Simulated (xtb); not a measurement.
C₄H₁₆Al₂N₂, singlet, at a GFN2-xTB geometry (such geometries of metal compounds can be far from the true shape); GFN2-xTB with ALPB(water) (xtb).

Starting point, a job that works:

Here is a job for xtb.
```
$ xtb mol.xyz --gfn 2 --chrg 0 --uhf 0 --alpb water --json

# file mol.xyz
24

Al     1.41999425    -0.02261340    -0.00045873
Al    -1.41999376     0.02261442     0.00124696
N      0.02183753     1.37092001     0.00856248
H      0.03125546     1.99269043    -0.79727496
H      0.03199127     1.97767975     0.82587488
C      2.29981865    -0.03430635     1.78384906
H      2.93402873    -0.91561744     1.92127778
H      1.60313821    -0.02211417     2.62896166
H      2.96177468     0.82671796     1.91901442
C      2.27213763    -0.03851841    -1.79793000
H      2.90380829    -0.92021690    -1.94420669
H      2.93155613     0.82223706    -1.94647020
H      1.56088360    -0.02827392    -2.63079715
N     -0.02182468    -1.37089334     0.01212420
H     -0.03224267    -1.99473936    -0.79209514
H     -0.03096214    -1.97554378     0.83101026
C     -2.29760094     0.03890920     1.78661025
H     -2.95938717    -0.82176269     1.92481735
H     -2.93164122     0.92057270     1.92255399
H     -1.59987118     0.02889489     2.63088537
C     -2.27436942     0.03388634    -1.79519938
H     -2.93397056    -0.82724819    -1.94070053
H     -1.56415056     0.02149337    -2.62892027
H     -2.90622272     0.91520577    -1.94296405
```

It converges to -24.74877 Eh.

Edit:
```diff
 # file mol.xyz
-24
+23
-H      2.93155613     0.82223706    -1.94647020
```

### Question
Predict the outcome of the edited job.

### Answer
The line of atom 12 (H) was lost. The run ends without an error, but with the wrong result: -24.14941 Eh against -24.74877 Eh for the correct input (376.1 kcal/mol). Signs: gap 5.32 eV in place of 6.31 eV; gradient norm 0.026 Eh/bohr in place of 0.008 Eh/bohr.

Edit:
```diff
-$ xtb mol.xyz --gfn 2 --chrg 0 --uhf 0 --alpb water --json
+$ xtb mol.xyz --gfn 2 --chrg 0 --uhf 0 --alpb water --charge=0 --json
```

### Question
What happens when this is run?

### Answer
An option is misspelt. The program ignores the option; the run is otherwise unchanged.

Edit:
```diff
-H      2.90380829    -0.92021690    -1.94420669
+H     2.90380829   -0.92021690
```

### Question
What does the program do after this edit?

### Answer
The z coordinate of atom 11 was lost. The program stops before any SCF cycle: `-1- Error: Could not parse coordinates from xyz file`.

Edit:
```diff
-$ xtb mol.xyz --gfn 2 --chrg 0 --uhf 0 --alpb water --json
+$ xtb mol.xyz --gfn 2 --chrg 0 --uhf 0 --json
 # file mol.xyz
-24
+23
```

### Question
What does the program do after this edit?

### Answer
The first line of the XYZ file counts one atom too few, so the last atom (H) is not read. `--alpb water` is gone too, so this run is in the gas phase and the differences below include the loss of solvation, a small part of the energy change (the solvation term of the correct job is -0.008 Eh). The run ends without an error, but with the wrong result: -24.14198 Eh against -24.74877 Eh for the correct input (380.8 kcal/mol). Signs: gap 5.27 eV in place of 6.31 eV; gradient norm 0.029 Eh/bohr in place of 0.008 Eh/bohr.
